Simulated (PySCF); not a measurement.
# Broadened absorption spectrum of Ti(C5H4Me)Br3

Ti(C5H4Me)Br3, C6H7Br3Ti (singlet state).
Geometry (PBE0-D3(BJ)/def2-SVP, Å), atoms numbered from 1 in this order:
```
atom  x, y, z in Å
Ti1   -0.2670   -0.4912   -1.3300
C2     0.3349    0.5377    0.6754
C3     1.1854    1.7626    0.6519
C4    -1.0848    0.4936    0.6196
C5    -1.4946   -0.8581    0.6057
C6    -0.3314   -1.6671    0.6787
C7     0.7892   -0.8100    0.7274
H8     2.1577    1.5560    0.1841
H9     1.3658    2.1243    1.6770
H10    0.6970    2.5691    0.0871
H11   -1.7406    1.3585    0.5449
H12   -2.5170   -1.2183    0.5016
H13   -0.3077   -2.7548    0.6474
H14    1.8315   -1.1230    0.7472
Br15   1.9310   -0.4937   -2.2070
Br16  -1.2818    1.3583   -2.3927
Br17  -1.2963   -2.3445   -2.3579
```

Theory: PySCF, TDDFT PBE0/def2-SVPD, vertical, gas phase, core orbitals frozen in the response. The PBE0/def2-SVPD calculation is non-relativistic and has no spin–orbit coupling, an omission that weighs most on bromine.

Computed states:

| state | E (eV) | f |
| --- | --- | --- |
| S1 | 3.02 | 0.0001 |
| S2 | 3.10 | 0.0078 |
| S3 | 3.15 | 0.0047 |
| S4 | 3.16 | 0.0050 |
| S5 | 3.31 | 0.013 |
| S6 | 3.37 | 0.0076 |
| S7 | 3.76 | 0.013 |
| S8 | 3.78 | 0.030 |
| S9 | 3.78 | 0.037 |
| S10 | 4.20 | 0.0021 |
| S11 | 4.25 | 0.0022 |
| S12 | 4.37 | 0.0004 |
| S13 | 4.40 | 0.0019 |
| S14 | 4.42 | 0.0020 |
| S15 | 4.47 | 0.0034 |

Broadening: Gaussians 0.4 eV wide at half height, area fixed by f = 4.319×10⁻⁹ ∫ε dν̃. The width is an assumption, not a result. The curve ends short of the highest state used, and states not computed would add to its high-energy end.

Problem. What does the envelope look like, and where are its maxima?

Solution. 
```tsv
E (eV)	ε (L mol⁻¹ cm⁻¹)
2.42	0
2.46	1
2.50	2
2.54	3
2.58	7
2.62	15
2.67	35
2.71	63
2.75	109
2.79	179
2.83	280
2.87	416
2.92	639
2.96	855
3.00	1095
3.04	1343
3.08	1584
3.12	1798
3.17	2005
3.21	2108
3.25	2154
3.29	2149
3.33	2111
3.37	2071
3.42	2079
3.46	2187
3.50	2426
3.54	2813
3.58	3336
3.62	3945
3.67	4704
3.71	5189
3.75	5468
3.79	5482
3.83	5220
3.87	4718
```

Maxima: 380 nm (3.26 eV), ε about 2200, made up of S2 (15%), S3 (11%), S4 (13%), S5 (38%) and S6 (19%) (hardly more than a shoulder); 329 nm (3.77 eV), ε about 5500, made up of S7 (16%), S8 (37%) and S9 (45%) (ε in L mol⁻¹ cm⁻¹; maxima over ε = 5, shares over 10%).

Problem. Does any computed singlet lie in the visible range?

Solution. 4 computed singlets (S1 to S4) lie in the visible range (380 to 750 nm), the largest f among them at 400 nm, f = 0.0078; light of that wavelength is violet, and its complementary colour is yellow-green; a Tamm–Dancoff triplet lies at 438 nm, without intensity as long as spin–orbit coupling is left out.

Problem. Coming from long wavelengths, where does ε first pass 100 L mol⁻¹ cm⁻¹?

Solution. At about 452 nm (2.74 eV), 0.27 eV below S1.

Problem. On this curve, what absorbance would a 10⁻⁴ mol/L sample give at 365 nm over a 1 cm path?

Solution. 365 nm is 3.397 eV, where ε is about 2100 L mol⁻¹ cm⁻¹, so A = ε c l ≈ 0.21 (Beer–Lambert, with the gas-phase spectrum and the assumed width).

The TDDFT PBE0/def2-SVPD run behind this (17 atoms in its input) took 2.1 min (wall time) on 2 threads of Intel Xeon at 2.6 GHz, with a peak memory of 2.4 GiB. The host was shared with other jobs.
